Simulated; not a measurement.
Computed with an electronic-structure code on PBE0-D4/def2-TZVP structures; ΔE is electronic, products minus reactants. CCSD(T)/CBS is the MP2 limit (def2-TZVPP, def2-QZVPP) plus CCSD(T) − MP2 in def2-TZVPP, frozen cores. Functionals use def2-TZVPP. HSE06 is defined as in plane-wave codes. For Ga outer-core shells are correlated without core-valence functions, which leaves a few kJ/mol of doubt a bond. Scalar relativity is left out up to krypton. One conformer a species, not always the lowest. Close contacts that the SMILES don't draw, and that count in the energies: Ga···S 2.62 Å in `S[CH2][GaH2]`.

Consider the formal exchange of groups at a Ga–F bond: `[F][GaH2]` + `FCCCS` → `S[CH2][GaH2]` + `FCCF`.

Question: Is it downhill or uphill in electronic energy at CCSD(T)/CBS, and by how much? (An estimate is asked.)

Answer: The calculation gave: Uphill: ΔE = +1.54 eV.

Question: What do these levels give: r2SCAN-D4, B97M-V, HSE06-D4, BHLYP-D4, ωB97X-V, B2PLYP, PBE-QIDH, revPBE, CAM-B3LYP, LC-ωPBE, SCS-MP2/def2-TZVPP, MP2/def2-QZVPP? (Best estimate.)

Answer: Computed: r2SCAN-D4 1.49, B97M-V 1.55, HSE06-D4 1.48, BHLYP-D4 1.60, ωB97X-V 1.59, B2PLYP 1.59, PBE-QIDH 1.57, revPBE 1.43, CAM-B3LYP 1.59, LC-ωPBE 1.58, SCS-MP2/def2-TZVPP 1.65, MP2/def2-QZVPP 1.64 eV.

Largest T1 diagnostic among the species: 0.014.

From BLYP to BHLYP (50 % exact exchange), in def2-TZVPP and without D4, ΔE moves by +0.11 eV. In def2-TZVPP, CCSD(T) changes the Hartree–Fock value by −0.13 eV (the triples alone add −0.03 eV) and MP2 changes it by −0.05 eV. At CCSD(T), def2-SVP lies +0.20 eV from the extrapolated value and def2-TZVPP +0.03 eV.

Wall-clock times of runs on species here (4 to 12 atoms): LC-wPBE/def2-TZVPP single point (4 runs), 0.9 to 2.8 s each; BHLYP-D4/def2-TZVPP single point (4 runs), 1 to 3.3 s each; B97M-V/def2-TZVPP single point (4 runs), 3.3 to 11 s each; PBE0-D4/def2-TZVP vibrational analysis (4 runs), 27 s to 2.9 min each. They ran on 2 to 4 threads of Arm Neoverse V2 (where recorded). Some hosts were shared, so the times are rough. The program was a development build.
